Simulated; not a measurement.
Input:

Input:
```yaml
crystal:
  periodic: [false, false, false]
  atoms:
    - {symbol: Al, position_ang: [-0.01667430, -0.00717953, -0.01242838]}
    - {symbol: H, position_ang: [0.25812141, -1.50130785, 0.11598008]}
    - {symbol: H, position_ang: [-0.29146658, 1.48693489, -0.14085195]}
basis:
  gaussian:
    orbitals: def2-TZVP
hamiltonian:
  xc: b3lyp
  dispersion: d3bj
total_charge: 1
relax: {f_tol: 0.002, max_steps: 150}
```

Question: What final total energy does it print?

Answer: -243.32938 Eh (B3LYP-D3(BJ)/def2-TZVP). The basis has 49 functions.
